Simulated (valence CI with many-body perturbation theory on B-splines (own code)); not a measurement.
Results of a calculation; reference values are marked as such.
## Hyperfine factors and g values of Rn⁷⁹⁺

Method: valence CI with perturbative core correlation (CI+MBPT): five valence electrons over a frozen Dirac-Fock core [He], radial functions for each j: 9 s, 9 p, 8 d, 6 f, 3 g, 1 h, with the one-electron correlation potential Σ1 (screened to all orders), the two-electron term Σ2, the three-electron term Σ3, Breit, model QED; selected single and double excitations, second order for the rest (own B-spline code, finite nucleus).

No measured spectrum was set against this ion. As an estimate, large intervals hold to a few tenths of a per cent, small ones and those within an open d or f shell to about a per cent. Among the levels kept, up to 1200 cm⁻¹ of a level comes from second order outside the variational space, and about a tenth of that is noise between levels of different J, which matters for small intervals.

A/g_I is the dipole constant over the nuclear g factor μ/I (μ in nuclear magnetons, uniformly magnetised nucleus), B/Q the quadrupole constant per barn. Both hold the static response of the core; the bare values leave it out. Large factors of s and p1/2 electrons are usually good to 5 to 10 %; those of open d and f shells near neutrality can be off by tens of per cent, and small factors of p3/2, d and f electrons come from cancelling terms and can be off by a factor of two or in sign, in half-filled shells by more. B is blank for J = 1/2, where it vanishes, and for nearly pure S terms. Energies count from the lowest level.

Levels are named by their leading jj configuration (3d3/2^4 stands for four electrons in 3d with j = 3/2), which in mixed levels can hold well under half, so a name can repeat and another be missing. Letters in brackets count levels of one name in rising energy.

```tsv
Level	E (eV)	g	A/g_I (MHz)	A/g_I bare	B/Q (MHz/b)	B/Q bare
(2s^2 2p1/2^2 2p3/2) J=3/2	0	1.293	1350000	1380000	2720000	2730000
(2s^2 2p1/2 2p3/2^2) J=3/2	2833	1.422	-1600000	-1560000	96500	96600
(2s^2 2p1/2 2p3/2^2) J=5/2	2856	1.147	4330000	4350000	-5190	-5200
(2s^2 2p1/2 2p3/2^2) J=1/2	2924	0.594	1.62e+07	1.61e+07		
(2s 2p1/2^2 2p3/2^2) J=5/2	3277	1.422	1.06e+07	1.05e+07	230000	230000
(2s 2p1/2^2 2p3/2^2) J=1/2	3409	1.957	4.77e+07	4.72e+07		
(2s 2p1/2^2 2p3/2^2) J=3/2	3411	1.156	-7930000	-7790000	-195000	-195000
(2s^2 2p3/2^3) J=3/2	5767	1.277	1380000	1410000	-2830000	-2830000
(2s 2p1/2 2p3/2^3) J=3/2 [a]	6147	1.580	1.07e+07	1.06e+07	-2160000	-2170000
(2s 2p1/2 2p3/2^3) J=5/2	6191	1.269	1.36e+07	1.36e+07	-3000000	-3010000
(2s 2p1/2 2p3/2^3) J=1/2	6278	1.320	-1.91e+07	-1.88e+07		
(2s 2p1/2 2p3/2^3) J=3/2 [b]	6283	0.983	146000	221000	-973000	-974000
(2p1/2^2 2p3/2^3) J=3/2	6773	1.285	1300000	1360000	-2760000	-2760000
(2s 2p3/2^4) J=1/2	9137	1.889	4.80e+07	4.75e+07		
(2p1/2 2p3/2^4) J=1/2	9645	0.594	1.63e+07	1.62e+07		
(2s^2 2p1/2^2 3s) J=1/2	11864	1.978	1.37e+07	1.36e+07		
(2s^2 2p1/2^2 3p1/2) J=1/2	11999	0.636	4860000	4850000		
(2s^2 2p1/2^2 3p3/2) J=3/2	12852	1.314	405000	415000	848000	848000
(2s^2 2p1/2^2 3d3/2) J=3/2	12959	0.777	234000	234000	153000	154000
(2s^2 2p1/2^2 3d5/2) J=5/2	13176	1.181	82100	82100	153000	155000
(2s^2 2p1/2 2p3/2 3s) J=3/2 [a]	14723	1.641	2440000	2440000	1770000	1780000
(2s^2 2p1/2 2p3/2 3s) J=1/2	14735	1.282	-7730000	-7640000		
(2s^2 2p1/2 2p3/2 3s) J=5/2	14742	1.288	6850000	6830000	2700000	2700000
(2s^2 2p1/2 2p3/2 3s) J=3/2 [b]	14750	0.932	3970000	3990000	1550000	1560000
(2s^2 2p1/2 2p3/2 3p1/2) J=1/2	14855	1.722	-4760000	-4700000		
(2s^2 2p1/2 2p3/2 3p1/2) J=3/2 [a]	14861	1.110	3120000	3130000	549000	550000
(2s^2 2p1/2 2p3/2 3p1/2) J=5/2	14873	1.023	5070000	5070000	2680000	2680000
(2s^2 2p1/2 2p3/2 3p1/2) J=3/2 [b]	14931	1.285	2110000	2130000	2730000	2730000
(2s 2p1/2^2 2p3/2 3s) J=5/2	15117	1.565	1.31e+07	1.30e+07	2750000	2750000
(2s 2p1/2^2 2p3/2 3s) J=3/2 [a]	15154	1.397	1.47e+07	1.46e+07	1480000	1480000
(2s 2p1/2^2 2p3/2 3s) J=1/2	15236	0.820	-1.82e+07	-1.80e+07		
(2s 2p1/2^2 2p3/2 3s) J=3/2 [b]	15249	1.361	-4150000	-4050000	1970000	1970000
(2s 2p1/2^2 2p3/2 3p1/2) J=5/2	15264	1.301	1.13e+07	1.13e+07	2710000	2710000
(2s 2p1/2^2 2p3/2 3p1/2) J=3/2 [a]	15264	1.629	1.47e+07	1.46e+07	1900000	1900000
(2s 2p1/2^2 2p3/2 3p1/2) J=1/2	15371	1.258	-1.53e+07	-1.51e+07		
(2s 2p1/2^2 2p3/2 3p1/2) J=3/2 [b]	15372	0.952	-5320000	-5220000	1520000	1520000
(2s^2 2p1/2 2p3/2 3p3/2) J=5/2 [a]	15696	1.397	-1230000	-1200000	2930000	2940000
(2s^2 2p1/2 2p3/2 3p3/2) J=1/2 [a]	15701	1.546	-4290000	-4250000		
(2s^2 2p1/2 2p3/2 3p3/2) J=3/2 [a]	15706	1.096	5370000	5360000	-1720000	-1720000
(2s^2 2p1/2 2p3/2 3p3/2) J=7/2	15712	1.201	3090000	3100000	3570000	3570000
```

Time and hardware: the run behind this took 2.5 min of wall time on one thread of Arm Neoverse V2. The host was shared, so the time is rough.
